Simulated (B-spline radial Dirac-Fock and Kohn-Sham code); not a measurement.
**Form factor and incoherent scattering function of Sn**

System: atomic tin in the configuration 1s2 2s2 2p6 3s2 3p6 3d10 4s2 4p6 4d10 5s1 5p3 (not the ground configuration).

The run's input, task.json:

```json
{"items": [{
  "Z": 50,
  "q": 0,
  "cfg": [[1, 0, 2], [2, 0, 2], [2, 1, 6], [3, 0, 2], [3, 1, 6], [3, 2, 10], [4, 0, 2], [4, 1, 6], [4, 2, 10], [5, 0, 1], [5, 1, 3]],
  "A": 120,
  "rrms": 4.6519,
  "do": ["scatter"],
  "s": [0.0, 0.05, 0.1, 0.15, 0.2, 0.25, 0.3, 0.35, 0.4, 0.45, 0.5, 0.6, 0.7, 0.8, 0.9, 1.0, 1.1, 1.2, 1.4, 1.6, 1.8, 2.0, 2.5, 3.0, 3.5, 4.0, 5.0, 6.0],
  "pz": [0, 0.1, 0.2, 0.3, 0.4, 0.5, 0.6, 0.8, 1.0, 1.2, 1.4, 1.6, 1.8, 2.0, 2.5, 3.0, 4.0, 5.0, 7.0, 10.0, 15.0, 20.0, 30.0, 40.0, 60.0, 100.0],
  "hv_scatter": [5000, 8047.8, 10000, 20000, 50000, 200000, 500000, 1000000]
}]}
```

Launch: `python xray_run.py task.json out`

Method: Dirac-Fock densities. Computed with a radial B-spline solver. f₀ is the Fourier transform of the spherical electron density, S the Waller-Hartree incoherent function, and s = sin θ/λ.

| s (Å⁻¹) | f₀ | S |
| --- | --- | --- |
| 0 | 50.000 | 0.000 |
| 0.05 | 48.865 | 1.475 |
| 0.1 | 46.201 | 4.143 |
| 0.15 | 43.156 | 6.540 |
| 0.2 | 40.228 | 8.693 |
| 0.25 | 37.462 | 10.659 |
| 0.3 | 34.834 | 12.456 |
| 0.35 | 32.352 | 14.124 |
| 0.4 | 30.050 | 15.702 |
| 0.45 | 27.961 | 17.214 |
| 0.5 | 26.104 | 18.672 |
| 0.6 | 23.070 | 21.428 |
| 0.7 | 20.802 | 23.926 |
| 0.8 | 19.065 | 26.108 |
| 0.9 | 17.644 | 27.962 |
| 1 | 16.386 | 29.529 |
| 1.1 | 15.205 | 30.875 |
| 1.2 | 14.066 | 32.060 |
| 1.4 | 11.915 | 34.109 |
| 1.6 | 10.033 | 35.860 |
| 1.8 | 8.514 | 37.379 |
| 2 | 7.366 | 38.698 |
| 2.5 | 5.702 | 41.297 |
| 3 | 4.854 | 43.179 |
| 3.5 | 4.192 | 44.586 |
| 4 | 3.565 | 45.654 |
| 5 | 2.509 | 47.069 |
| 6 | 1.835 | 47.879 |

f₀ starts at the number of electrons, 50, and has fallen to half at s ≈ 0.54 Å⁻¹. The sum of ⟨r²⟩ over the electrons is 66.07 bohr². It fixes the forward electron scattering factor, f_e(0) = (a₀/3)Σ⟨r²⟩ = 11.655 Å.
